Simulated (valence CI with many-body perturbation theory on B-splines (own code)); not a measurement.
**Which ion has this spectrum?**

A relativistic CI+MBPT calculation for an atom or ion with 15 electrons gives these levels (eV):

| J | Parity | E | g |
| --- | --- | --- | --- |
| 3/2 | odd | 0.0 | 1.32 |
| 3/2 | even | 322.3 | 0.77 |
| 5/2 | even | 611.9 | 1.18 |
| 3/2 | odd | 1269.7 | 1.45 |
| 5/2 | odd | 1284.6 | 1.17 |
| 1/2 | odd | 1306.7 | 0.63 |
| 5/2 | even | 1540.8 | 1.43 |
| 3/2 | even | 1572.3 | 1.10 |
| 1/2 | even | 1582.0 | 1.71 |
| 5/2 | even | 1586.3 | 0.96 |
| 1/2 | even | 1592.7 | 0.45 |
| 3/2 | even | 1595.1 | 0.92 |
| 7/2 | even | 1602.3 | 0.99 |
| 5/2 | even | 1647.8 | 1.13 |

The energies are calculated, and their last digits are not significant.

Q: Which is it?
A. Bk82+
B. Cf83+
C. Cm81+
D. Am80+

A: C. Cm81+, ground level (3s^2 3p1/2^2 3p3/2) J=3/2.

Time and hardware: the run behind this took 5 min of wall time on one thread of Intel Xeon Platinum 8259CL (Skylake/Cascade Lake). The host was shared with other jobs, which can slow a run.
